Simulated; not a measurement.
Saddle point of C3H11Al, singlet (C₃H₉Al ([CH3][Al]([CH3])[CH3]) + H₂ → C₂H₇Al ([CH3][AlH][CH3]) + CH₄; bonds formed: Al1–H6, C2–H5; bonds broken: Al1–C2, H5–H6), PBE0-D4/def2-TZVP structure:

Al1  (-0.132, -0.225, -0.290)
C2  (0.354, 1.658, 0.613)
C3  (-1.745, -0.943, 0.538)
C4  (1.516, -1.147, -0.779)
H5  (-0.209, 1.377, -0.729)
H6  (-0.585, 0.877, -1.578)
H7  (-0.434, 2.347, 0.926)
H8  (0.672, 1.119, 1.517)
H9  (1.220, 2.224, 0.267)
H10  (-2.525, -0.181, 0.626)
H11  (-1.536, -1.317, 1.545)
H12  (-2.162, -1.777, -0.035)
H13  (2.211, -0.480, -1.296)
H14  (1.327, -2.002, -1.434)
H15  (2.029, -1.531, 0.109)
(Å)

Energies are electronic, without zero-point energy. Barriers and step energies count from the start structure reached by relaxing down the imaginary mode; all methods use the PBE0-D4 structures, on which another method's saddle can fall below an end. Program: an electronic-structure code. Basis: def2-TZVPP, with def2-QZVPP for the basis limit. Cores are frozen in the correlated methods. B3LYP uses VWN-RPA correlation. Extrapolation: Hartree–Fock as exp(−7.88 √X), correlation as X^−2.97.

```tsv
method	barrier (kJ/mol)	step energy (kJ/mol)
SPW92	62.7	-26.4
PBE-D4	87.3	-26.2
BLYP-D4	102.1	-28.8
r2SCAN-D4	92.3	-27.1
B97M-V	?	-43.5
PBE0-D4	97.1	-29.3
B3LYP-D4	108.5	-31.4
r2SCAN0-D4	101.3	-29.3
BHLYP-D4	121.4	-36.0
CAM-B3LYP-D4	111.5	-33.2
wB97X-V	114.4	-31.8
wB97M-V	115.1	-28.9
B2PLYP	?	-30.8
PBE-QIDH	109.1	-29.6
RPA on PBE	117.0	-32.1
HF	155.1	-47.4
MP2	?	-25.8
CCSD	123.3	-33.1
CCSD(T)	117.8	-30.3
```

Q: Fill in the withheld barriers. (An estimate is asked for; the value comes from the calculation.)

A: Computed: B97M-V 94.5; B2PLYP 114.3; MP2 117.5 kJ/mol. Each is the energy of the saddle less that of the start structure, by the same method.

For comparison, the barrier by CCSD(T) at an estimated basis limit (MP2 extrapolated from triple and quadruple zeta, plus CCSD(T) − MP2 in triple zeta) is 117.0 kJ/mol.

No T1 diagnostic of these runs exceeds 0.010. The end structure is not quite a true minimum (one mode of 42i cm⁻¹).

Labels in which every atom is bracketed show which atoms are joined, not bond orders.

For scale, one of the runs: CCSD(T)/def2-TZVPP, 289 basis functions, launched by `dft run in.yaml --threads 8 --pin off --events-out ev --progress --plain --max-ram 19148MiB`. Hardware: 8 CPU threads of an Arm Neoverse V2, shared host. Wall time 91 s; peak host memory 8.9 GiB.
